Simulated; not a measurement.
Species: Rf2+. Configuration: [Rn] 5f14 7s1.75 6d0.25 (fractional occupations, a model configuration).

All-electron calculation, scalar-relativistic Kohn-Sham, B86b exchange with PBE correlation, spin-polarised, spherical densities, point nucleus; open shells are filled with parallel spins first (spin-orbit coupling, left out, can overturn this in heavy ions). Program: a radial shooting solver on a logarithmic mesh with Libxc functionals.

Energy parts (eV):
total: -1048353.10
kinetic: 1322871.30
electron-nucleus: -2735099.94
Hartree: 380068.69
exchange-correlation: -16193.15

Orbitals (lengths in bohr, moments of r in powers of bohr; <r^-3> diverges for s and p1/2):
[
 {"orbital": "1s up", "occ.": "1", "eigenvalue (eV)": "-158346.7", "<r^-3>": "-"},
 {"orbital": "1s down", "occ.": "1", "eigenvalue (eV)": "-158346.7", "<r^-3>": "-"},
 {"orbital": "2s up", "occ.": "1", "eigenvalue (eV)": "-31130.73", "<r^-3>": "-"},
 {"orbital": "2s down", "occ.": "1", "eigenvalue (eV)": "-31130.72", "<r^-3>": "-"},
 {"orbital": "2p up", "occ.": "3", "eigenvalue (eV)": "-24427.85", "<r^-3>": "81840"},
 {"orbital": "2p down", "occ.": "3", "eigenvalue (eV)": "-24427.85", "<r^-3>": "81840"},
 {"orbital": "3s up", "occ.": "1", "eigenvalue (eV)": "-8168.869", "<r^-3>": "-"},
 {"orbital": "3s down", "occ.": "1", "eigenvalue (eV)": "-8168.867", "<r^-3>": "-"},
 {"orbital": "3p up", "occ.": "3", "eigenvalue (eV)": "-6360.836", "<r^-3>": "20870"},
 {"orbital": "3p down", "occ.": "3", "eigenvalue (eV)": "-6360.834", "<r^-3>": "20870"},
 {"orbital": "3d up", "occ.": "5", "eigenvalue (eV)": "-5106.905", "<r^-3>": "2028"},
 {"orbital": "3d down", "occ.": "5", "eigenvalue (eV)": "-5106.902", "<r^-3>": "2028"},
 {"orbital": "4s up", "occ.": "1", "eigenvalue (eV)": "-2239.758", "<r^-3>": "-"},
 {"orbital": "4s down", "occ.": "1", "eigenvalue (eV)": "-2239.753", "<r^-3>": "-"},
 {"orbital": "4p up", "occ.": "3", "eigenvalue (eV)": "-1653.779", "<r^-3>": "5846"},
 {"orbital": "4p down", "occ.": "3", "eigenvalue (eV)": "-1653.773", "<r^-3>": "5846"},
 {"orbital": "4d up", "occ.": "5", "eigenvalue (eV)": "-1175.782", "<r^-3>": "529.7"},
 {"orbital": "4d down", "occ.": "5", "eigenvalue (eV)": "-1175.776", "<r^-3>": "529.7"},
 {"orbital": "4f up", "occ.": "7", "eigenvalue (eV)": "-705.1211", "<r^-3>": "123.3"},
 {"orbital": "4f down", "occ.": "7", "eigenvalue (eV)": "-705.1154", "<r^-3>": "123.3"},
 {"orbital": "5s up", "occ.": "1", "eigenvalue (eV)": "-544.5298", "<r^-3>": "-"},
 {"orbital": "5s down", "occ.": "1", "eigenvalue (eV)": "-544.5192", "<r^-3>": "-"},
 {"orbital": "5p up", "occ.": "3", "eigenvalue (eV)": "-354.7469", "<r^-3>": "1560"},
 {"orbital": "5p down", "occ.": "3", "eigenvalue (eV)": "-354.7380", "<r^-3>": "1560"},
 {"orbital": "5d up", "occ.": "5", "eigenvalue (eV)": "-187.8119", "<r^-3>": "120.3"},
 {"orbital": "5d down", "occ.": "5", "eigenvalue (eV)": "-187.8011", "<r^-3>": "120.3"},
 {"orbital": "6s up", "occ.": "1", "eigenvalue (eV)": "-96.0790", "<r^-3>": "-"},
 {"orbital": "6s down", "occ.": "1", "eigenvalue (eV)": "-96.0058", "<r^-3>": "-"},
 {"orbital": "6p up", "occ.": "3", "eigenvalue (eV)": "-51.5240", "<r^-3>": "244.8"},
 {"orbital": "6p down", "occ.": "3", "eigenvalue (eV)": "-51.3588", "<r^-3>": "245.9"},
 {"orbital": "5f up", "occ.": "7", "eigenvalue (eV)": "-35.8250", "<r^-3>": "16.38"},
 {"orbital": "5f down", "occ.": "7", "eigenvalue (eV)": "-35.7790", "<r^-3>": "16.41"},
 {"orbital": "7s up", "occ.": "1", "eigenvalue (eV)": "-20.3635", "<r^-3>": "-"},
 {"orbital": "7s down", "occ.": "0.75", "eigenvalue (eV)": "-20.0002", "<r^-3>": "-"},
 {"orbital": "6d up", "occ.": "0.25", "eigenvalue (eV)": "-18.1102", "<r^-3>": "8.631"},
 {"orbital": "6d down", "occ.": "0", "eigenvalue (eV)": "-17.7881", "<r^-3>": "8.718"},
 {"orbital": "7p up", "occ.": "0", "eigenvalue (eV)": "-12.7234", "<r^-3>": "31.74"},
 {"orbital": "7p down", "occ.": "0", "eigenvalue (eV)": "-12.4411", "<r^-3>": "30.94"}
]

The highest occupied level is 6d up at -18.110 eV. Summed over all electrons, <r^2> = 60.53 bohr^2, which gives a Langevin (diamagnetic) susceptibility term of -47.9 x 10^-6 cm^3/mol. The density falls to 0.001 e/bohr^3 at r = 4.21 bohr.

Time and hardware: the run behind this took 0.49 s of wall time on one thread (processor not recorded).
